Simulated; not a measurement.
Valence configurations of Rf2+ (all share [Rn]). Calculated with a radial shooting solver on a logarithmic mesh with Libxc functionals: scalar-relativistic Kohn-Sham, PBE, spin-polarised, spherical densities, finite nucleus; open shells are filled with parallel spins first (spin-orbit coupling, left out, can overturn this in heavy ions); Fermi nuclear charge, rms radius 5.95 fm (estimated from 0.836 A^(1/3) + 0.57 fm). Energies are relative to 5f14 7s2; eigenvalues in eV for spin up.

valence               E (eV)  moment (Bohr magnetons)    e(5f)    e(6d)    e(7p)    e(7s)
5f14 7s2               0.000                        0  -36.317        -        -  -20.304
5f14 6d0.5 7s1.5       0.896                        1  -35.432  -17.974        -  -20.234
5f14 7s1 7p1           6.972                        2  -38.144        -  -14.184  -21.993
5f13 7s2 7p1          27.058                        2  -46.126        -  -14.956  -23.427
5f14 6d1 7s1           1.524                        2  -34.548  -17.687        -  -20.126
5f12 6d2 7s2          42.784                        4  -48.341  -22.076        -  -22.496
5f14 6d0.5 7s0.5 7p1   7.984                        2  -37.258  -19.480  -13.883  -21.553
5f13.5 7s2 7p0.5      12.668                        1  -41.205        -  -13.893  -21.914
5f14 7p2              14.754                        2  -39.924        -  -15.067        -
5f14 7s0.5 7p1.5      10.870                        2  -39.042        -  -14.639  -22.427

NIST lists [Rn] 5f14 7s2 as the ground configuration; this level of theory agrees among the configurations tried. The energies are those of spherical high-spin densities, not of single terms.

Timing: 10 timed runs behind this took 0.31 to 0.33 s of wall time each (median 0.32 s), on one thread (processor not recorded).
